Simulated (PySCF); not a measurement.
Constitutional and geometric isomers with formula C3H8S. All species are isolated molecules in the gas phase. One relaxed conformer stands for each flexible species; it need not be the lowest. Strings in code marks are SMILES.

Quantity: vertical ionisation energy (energy after one electron is removed minus that of the parent at the parent's geometry), in eV.

Level 1: B3LYP/6-31G* // r2SCAN-D4/def2-TZVP (PySCF)
Level 2: PBE/6-31G* // r2SCAN-D4/def2-TZVP (PySCF)
Level 3: minus the HOMO energy of B3LYP/6-31G* // r2SCAN-D4/def2-TZVP (PySCF)
Level 4: HF/6-31G* // r2SCAN-D4/def2-TZVP (PySCF)

| species | level 2 | level 3 | level 4 |
|---|---|---|---|
| `CC(C)S` (C–C–S–H torsion 63°) | 8.88 | 6.34 | 8.09 |
| `CCCS` (C–C–C–S torsion -177°, C–C–S–H torsion -62°) | 8.90 | 6.35 | 8.16 |
| `CCSC` (C–C–S–C torsion 67°) | 8.32 | 5.86 | 7.56 |

Q: What does level 1 give for each, and how far do the other levels lie from it on average?

A: 
- `CC(C)S` (C–C–S–H torsion 63°): 9.02
- `CCCS` (C–C–C–S torsion -177°, C–C–S–H torsion -62°): 9.07
- `CCSC` (C–C–S–C torsion 67°): 8.46
Mean absolute difference from level 1, which has limits of its own, over these rows (drawn at random from the members that have all these levels): level 2 0.153 eV, level 3 2.67 eV, level 4 0.91 eV.
